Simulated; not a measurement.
Results of a calculation; reference values are marked as such.
All-electron atom: the protactinium ion Pa38+ in [Kr] 4d10 4f7. Code: a radial shooting solver on a logarithmic mesh with Libxc functionals. Model: scalar-relativistic Kohn-Sham, SCAN, spin-unpolarised, spherical densities, finite nucleus; meta-GGA in the generalised Kohn-Sham scheme; Fermi nuclear charge, rms radius 5.6995 fm. Some entries of the table are withheld. Estimate them.

orbital  occ.  eigenvalue (Ry)  <r^2> (bohr^2)  r(max) (bohr)
1s          2        -8412.584       0.0002701       0.008288
2s          2        -1654.965        0.004036        0.04909
2p          6        -1398.048        0.003589        0.04183
3s          2        -494.9134         0.02566         0.1386
3p          6        -422.8834         0.02734         0.1410
3d         10        -359.4672         0.02272         0.1154
4s          2        -195.9787          0.1119         0.3042
4p          6        -171.2102             (1)         0.3220
4d         10        -146.3904          0.1316         0.3211
4f          7        -121.4426          0.1173            (2)

Answer. 
(1) 4p <r^2> (bohr^2): 0.1265
(2) 4f r(max) (bohr): 0.2710

Run time: the calculation behind this took 0.13 s (wall time) on one thread (processor not recorded).
